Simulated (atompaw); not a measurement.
Pa (Z = 91): PAW (atompaw) pseudisation with PBEsol, scalar-relativistic reference atom.

| Item | Value |
| --- | --- |
| Element | protactinium |
| Generator | atompaw 4.2.0.5 |
| Type | PAW |
| Functional | PBEsol |
| Relativity | scalar-relativistic |
| Frozen core | [Xe] 4f14 5d10 |
| Valence charge | 13 |
| Reference configuration | 5f2 6s2 6p6 6d0 7s0 7p0 (charge +3) |
| Partial waves | 6s (bound): rc 2.10 bohr; 7s (bound, empty): rc 2.65 bohr; 6p (bound): rc 2.95 bohr; 7p (bound, empty): rc 3.00 bohr; 6d (bound, empty): rc 3.00 bohr; 6d channel at -0.45 Ry: rc 2.55 bohr; 5f (bound): rc 1.35 bohr; 5f channel at -1.4 Ry: rc 1.35 bohr |
| Local potential | troulliermartins scheme with l = 4 at 0 Ry, radius 2.15 bohr |
| Core correction | smooth core density matched at 3.00 bohr |
| Augmentation charge | sinc compensation charge, radius 2.95 bohr; PAW radius 3.00 bohr; waves and projectors: custom rrkj gramschmidtortho |

All-electron outer shells of the reference configuration (PBEsol, scalar-relativistic, ld1.x):

```csv
shell,level (eV),outermost node (bohr),outermost maximum (bohr)
5p,-219.13,0.41,0.71
5d,-115.36,0.43,0.82
6s,-67.97,0.80,1.39
6p,-44.30,0.91,1.65
5f,-24.30,0.45,1.11
6d,-21.87,1.10,2.26
7s,-21.28,1.76,3.12
7p,-15.56,2.14,3.86
```

Question: Does this generation succeed?

Answer: No. atompaw 4.2.0.5 stopped with "atompaw: The overlap operator has at least one negative eigenvalue!": the overlap operator built from these waves and projectors is not positive definite.

Cost: the atompaw run behind this lasted 13 s of wall time on one thread (processor not recorded).
